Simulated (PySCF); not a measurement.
Ligands exchanged one at a time, C OCH3-SiH3. Gas-phase values, no solvent. One relaxed conformer stands for each flexible species; it need not be the lowest. Strings in code marks are SMILES.

The HOMO–LUMO gap from two functionals at the same geometries (PBE0-D4/def2-SVP), both in PySCF: PBE-D3(BJ)/def2-TZVP and PBE0-D4/def2-TZVP. 

```csv
species,PBE-D3(BJ)/def2-TZVP (eV)
0 of 4 OCH3 replaced by SiH3 (`COC(OC)(OC)OC`),6.95
1 of 4 OCH3 replaced by SiH3,5.90
2 of 4 OCH3 replaced by SiH3,5.53
3 of 4 OCH3 replaced by SiH3 (`O(C)C([SiH3])([SiH3])[SiH3]` (C–O–C–Si torsion 64°)),4.96
4 of 4 OCH3 replaced by SiH3 (`[SiH3]C([SiH3])([SiH3])[SiH3]`),6.45
```

What does PBE0-D4/def2-TZVP give for each?


- 0 of 4 OCH3 replaced by SiH3 (`COC(OC)(OC)OC`): 9.42
- 1 of 4 OCH3 replaced by SiH3: 8.12
- 2 of 4 OCH3 replaced by SiH3: 7.69
- 3 of 4 OCH3 replaced by SiH3 (`O(C)C([SiH3])([SiH3])[SiH3]` (C–O–C–Si torsion 64°)): 7.21
- 4 of 4 OCH3 replaced by SiH3 (`[SiH3]C([SiH3])([SiH3])[SiH3]`): 8.48
Over these rows, drawn at random from the members with no instability flagged (it was tested for open shells, ions and some series alone), PBE minus PBE0-D4: mean -2.22 eV, from -2.46 eV to -2.03 eV.
